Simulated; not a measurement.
`C[CH2][In]([OH])[F]` + H–F → `C[CH2][In]([F])[F]` + H₂O at 700 K and 1 bar (ligand exchange at the In–O bond).

Isolated molecules relaxed with PBE0-D4/def2-TZVP; ΔE leaves out vibrations. CBS: MP2 limit from def2 TZ/QZ plus the TZ coupled-cluster correction, frozen cores. This one scheme is used for every species. Elements past krypton have def2 core potentials. For In outer-core shells are correlated without core-valence functions, which leaves a few kJ/mol of doubt a bond. One conformer a species, not always the lowest.

```json
{"species": "`C[CH2][In]([OH])[F]`", "CCSD(T)/CBS energy (Eh)": "-444.54921", "H − E (kJ/mol)": "292.8", "S (J/(mol·K))": "515.4"}
{"species": "H–F", "CCSD(T)/CBS energy (Eh)": "-100.39570", "H − E (kJ/mol)": "45.2", "S (J/(mol·K))": "198.5"}
{"species": "`C[CH2][In]([F])[F]`", "CCSD(T)/CBS energy (Eh)": "-468.57870", "H − E (kJ/mol)": "256.7", "S (J/(mol·K))": "498.3"}
{"species": "H₂O", "CCSD(T)/CBS energy (Eh)": "-76.37941", "H − E (kJ/mol)": "80.5", "S (J/(mol·K))": "218.4"}
```

H − E and S are ideal-gas, rigid-rotor, harmonic terms from PBE0-D4/def2-TZVP, for one conformer and one mirror image of each species. 1 Eh = 2625.50 kJ/mol, R = 8.31446 J/(mol·K).

Problem. By hand: ΔE, ΔH, ΔS and ΔG.

Solution. ΔE = (-468.57870) + (-76.37941) − (-444.54921) − (-100.39570) = -0.01320 Eh = -34.7 kJ/mol. Δ(H − E) = 256.7 + 80.5 − 292.8 − 45.2 = -0.8, so ΔH = -35.5 kJ/mol. ΔS = 498.3 + 218.4 − 515.4 − 198.5 = 2.8 J/(mol·K). ΔG = -35.5 − 700 × (2.8)/1000 = -37.5 kJ/mol.

Problem. By hand: the equilibrium constant, and the temperature at which ΔG would vanish if ΔH and ΔS stayed fixed.

Solution. log₁₀ K = −ΔG/(RT ln 10) = 2.8. ΔH and −TΔS have one sign here, so there is no such temperature. One of them is within its doubt of zero, so this could turn.

The number of gas molecules stays the same, so ΔS is small and ΔH decides. A doubt of 5 kJ/mol in ΔE shifts log₁₀ K by 0.4 here. Other conformers and mirror images would add mixing entropy, several J/(mol·K) or more a flexible species. Modes under 60 cm⁻¹, often nearly free rotors, make the harmonic entropy too high. These are equilibria of isolated gas molecules and say nothing of rates. Largest T1 diagnostic: 0.015 (customary marks: 0.02 for closed shells, 0.045 for open ones).

Wall-clock times of runs on species here (2 to 11 atoms): PBE0-D4/def2-TZVP relaxation (4 runs), 0.76 s to 2.2 min each; PBE0-D4/def2-TZVP vibrational analysis (4 runs), 0.8 s to 2.9 min each. They ran on 2 to 4 threads of Arm Neoverse V1 or Arm Neoverse V2 (where recorded). Some hosts were shared, so the times are rough. The program was a development build.
